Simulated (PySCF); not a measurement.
An excited-state job on `FC1CC[AsH]CC1`.

Computed with TDDFT PBE0/def2-SVPD, vertical, gas phase, core orbitals frozen in the response (PySCF 2.14.0, density-fitted response routines). Geometry: GFN2-xTB. A driver script takes a list of jobs; this job's settings line and coordinates (Å) are shown.

Input:
```
{"job": {"kind": "uv", "xc": "PBE0", "basis": "def2-SVPD", "nstates": 8, "ntriplets": 3}, "charge": 0, "multiplicity": 1}
F     -1.015548    -2.316070     0.314543
C     -0.572668    -1.093770    -0.171311
C      0.943981    -1.050524    -0.041399
C      1.542960     0.160698    -0.739997
As     0.896435     1.896031    -0.029746
C     -1.019640     1.384476     0.002824
C     -1.278698     0.011054     0.603078
H     -0.870091    -1.073802    -1.229680
H      1.202654    -1.040632     1.022005
H      1.347783    -1.972663    -0.471013
H      2.633046     0.126937    -0.655686
H      1.305594     0.130227    -1.808710
H      1.134206     1.519526     1.413460
H     -1.578194     2.138424     0.565009
H     -1.390021     1.416900    -1.027282
H     -0.937356    -0.018844     1.642473
H     -2.351439    -0.205939     0.601522
```

Question: What does the run print?

Answer: 
```
coarse grid: 63256 points
cycle   1  E = -2531.1444993588  dE = -9.080e-02  |g| = 5.160e-01  |ddm| = 5.698e+00
cycle   2  E = -2531.1172499766  dE =  2.725e-02  |g| = 6.628e-01  |ddm| = 1.330e+00
cycle   3  E = -2531.1969383684  dE = -7.969e-02  |g| = 5.889e-02  |ddm| = 6.566e-01
cycle   4  E = -2531.1974808947  dE = -5.425e-04  |g| = 2.366e-02  |ddm| = 9.127e-02
cycle   5  E = -2531.1975807540  dE = -9.986e-05  |g| = 8.518e-03  |ddm| = 3.986e-02
cycle   6  E = -2531.1975992596  dE = -1.851e-05  |g| = 1.719e-03  |ddm| = 1.733e-02
cycle   7  E = -2531.1975999922  dE = -7.326e-07  |g| = 3.924e-04  |ddm| = 2.856e-03
final grid: 134440 points
cycle   8  E = -2531.1976081411  dE = -1.610e-07  |g| = 4.323e-04  |ddm| = 1.239e-02
cycle   9  E = -2531.1976081289  dE =  1.219e-08  |g| = 4.894e-04  |ddm| = 1.629e-03
cycle  10  E = -2531.1976081833  dE = -5.438e-08  |g| = 3.888e-05  |ddm| = 7.403e-04
cycle  11  E = -2531.1976081835  dE = -2.628e-10  |g| = 1.517e-05  |ddm| = 7.714e-05
converged SCF energy = -2531.1976081835

Static polarisability (au): isotropic 88.149, principal 76.437 91.097 96.913

Singlet excitations
state   eV       nm        f      main configurations
  1   6.3026    196.7   0.05122   H->L 0.97
  2   6.3186    196.2   0.06695   H->L+1 0.97
  3   6.9311    178.9   0.02659   H->L+2 0.67, H->L+3 0.29
  4   7.0308    176.3   0.12276   H->L+3 0.57, H->L+2 0.30
  5   7.4516    166.4   0.01147   H->L+4 0.70, H->L+6 0.12, H-1->L+1 0.10
  6   7.4541    166.3   0.00198   H-1->L 0.63, H->L+5 0.34
  7   7.6302    162.5   0.06197   H->L+5 0.63, H-1->L 0.33
  8   7.7223    160.6   0.03147   H->L+6 0.84, H->L+4 0.11

Triplet excitations (Tamm-Dancoff, eV): 5.3282 5.3561 6.4798
```

The SCF starts on a coarse grid where the log names one; the energy can jump when the final grid takes over, and dE then counts from the start density on the new grid. H and L stand for HOMO and LUMO; the number after each pair is its weight.

Question: Give S1 in cm⁻¹ and kJ/mol.

Answer: 6.3026 eV × 8065.54 = 50834 cm⁻¹; × 96.485 = 608.1 kJ/mol.

Question: Give the mean polarisability as a volume in Å³, and the ratio of the largest to the smallest principal value.

Answer: 88.149 au × 0.148185 = 13.06 Å³; 96.913/76.437 = 1.27.

In short: HOMO -6.97 eV, LUMO 0.44 eV; lowest singlet 6.30 eV; lowest triplet 5.33 eV (Tamm–Dancoff); mean polarisability 88.1 au.

 The PBE0/def2-SVPD calculation is non-relativistic and has no spin–orbit coupling, an omission that weighs most on arsenic.

The run took about 50 s of CPU time (one thread, shared machine).

One conformer stands for the species.
Labels such as C1 count atoms from 1, the log's own numbers from 0.
